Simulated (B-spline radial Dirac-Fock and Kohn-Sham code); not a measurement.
## Atomic SCF run for Pa

ΔSCF core binding energies without Breit or QED terms, calculated with a B-spline atomic structure program. Keys: rel is the Hamiltonian (dirac, or spin-free x2c and nr, where L3 and M5 stand for the whole 2p and 3d shells), method is hf or an exchange,correlation pair (spin-unpolarised, also for the hole states), nuc the nuclear model, radius_factor scales its radius, rmax is the box in bohr, h the logarithmic mesh step, order the B-spline order, points the quadrature points per cell, c_factor scales the speed of light, and damp, ndamp, maxit and tol steer the iteration. The run stops when the commutator error falls below 10·tol·max(1, Z/10), or the numerical noise floor, and the energy has settled to about 1e-8 Ha; the virial ratio is −V/T.

Input (task.json):

```json
{"items": [{"Z": 91, "q": 0, "cfg": [[1, 0, 2], [2, 0, 2], [2, 1, 6], [3, 0, 2], [3, 1, 6], [3, 2, 10], [4, 0, 2], [4, 1, 6], [4, 2, 10], [4, 3, 14], [5, 0, 2], [5, 1, 6], [5, 2, 10], [5, 3, 2], [6, 0, 2], [6, 1, 6], [6, 2, 1], [7, 0, 2]], "A": 231, "rrms": 5.6995, "do": "settings", "holes": ["K", "L3", "M5"],
  "settings": [{"rel": "dirac", "method": "hf", "nuc": "fermi", "radius_factor": 1.0, "rmax": 80.0, "h": 0.3, "order": 8, "points": 10, "c_factor": 1.0, "maxit": 60, "damp": 0.5, "ndamp": 3, "tol": 1e-08}]}]}
```

Command: `python xray2_run.py task.json out`

Ground-state iterations:

```
iter   energy (Ha)        error
   1   -27270.28622472  3.46e+00
   2   -27273.21008160  1.93e-01
   3   -27274.10190418  6.68e-02
   4   -27274.21000614  2.80e-02
   5   -27274.22770998  9.05e-03
   6   -27274.23043219  3.27e-03
   7   -27274.23077184  1.04e-03
   8   -27274.23083706  6.84e-04
   9   -27274.23086497  1.35e-04
  10   -27274.23086567  2.23e-05
  11   -27274.23086571  3.68e-06
  12   -27274.23086571  6.59e-07
```

The ground state converged in 12 iterations, with total energy -27274.23087 Ha, virial ratio 1.82281 and highest orbital energy -4.96 eV. ΔSCF binding energies: K (1s) 113306.5 eV, L3 (2p3/2) 16791.3 eV, M5 (3d5/2) 3453.2 eV.
